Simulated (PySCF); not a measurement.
Isomers of C6H5F3O2. Method: PBE0-D3(BJ)/def2-SVP geometry optimisation, gas phase (PySCF). Energies are electronic, without zero-point or thermal terms, for one conformer each. No frequencies were run at this level. Point groups hold within 0.08 Å.

Problem. Rank from lowest to highest electronic energy at this level (kJ/mol).
A. `[CH3:1][O:2][C:3]1=[CH:4][C:5]/1=[CH:6]/[O:7][C:8]([F:9])([F:10])[F:11]` with C1–O2–C3–C4 0°, C5–C6–O7–C8 8°
B. `[F:1][C:2]1=[C:3]([O:4][CH:5]([F:6])[F:7])[CH2:8][CH:9]=[CH:10][O:11]1` with C2–C3–O4–C5 83°, C3–O4–C5–F6 -175°
C. `[CH3:1][CH2:2][O:3][C:4](=[O:5])[C:6]#[C:7][C:8]([F:9])([F:10])[F:11]` with C1–C2–O3–C4 84°, C2–O3–C4–O5 1° (ethyl 4,4,4-trifluorobut-2-ynoate)
D. `[CH2:1]=[CH:2][O:3][C:4](=[O:5])[CH2:6][C:7]([F:8])=[C:9]([F:10])[F:11]` with C1–C2–O3–C4 -179°, C2–O3–C4–O5 -1°, O3–C4–C6–C7 164°, C4–C6–C7–F8 -70°

Solution. B (0.0), D (30.5), C (39.9), A (190.1).

As drawn, the highest has a three-membered ring, which the lowest lacks. Neighbours about 10 kJ/mol apart or less (C=COC(=O)CC(F)=C(F)F and CCOC(=O)C#CC(F)(F)F) can change places with a better method, another conformer or zero-point energy.

| SMILES | E (Eh) | E rel (kJ/mol) | dipole (D) | point group | A, B, C (MHz) |
| --- | --- | --- | --- | --- | --- |
| FC1=C(OC(F)F)CC=CO1 | -680.36667 | 0.0 | 2.86 | C1 | 2085, 756.5, 603.7 |
| C=COC(=O)CC(F)=C(F)F | -680.35504 | 30.5 | 2.70 | C1 | 2917, 463.2, 439.0 |
| CCOC(=O)C#CC(F)(F)F | -680.35148 | 39.9 | 3.10 | C1 | 2888, 384.6, 372.9 |
| COC1=CC/1=C/OC(F)(F)F | -680.29426 | 190.1 | 5.27 | near Cs | 2041, 770.5, 622.1 |

Cost: 4 timed runs behind this (PBE0-D3(BJ)/def2-SVP geometry optimisation; inputs of 16 atoms) took 4 to 26 min of wall time each, on one thread (processor not recorded).
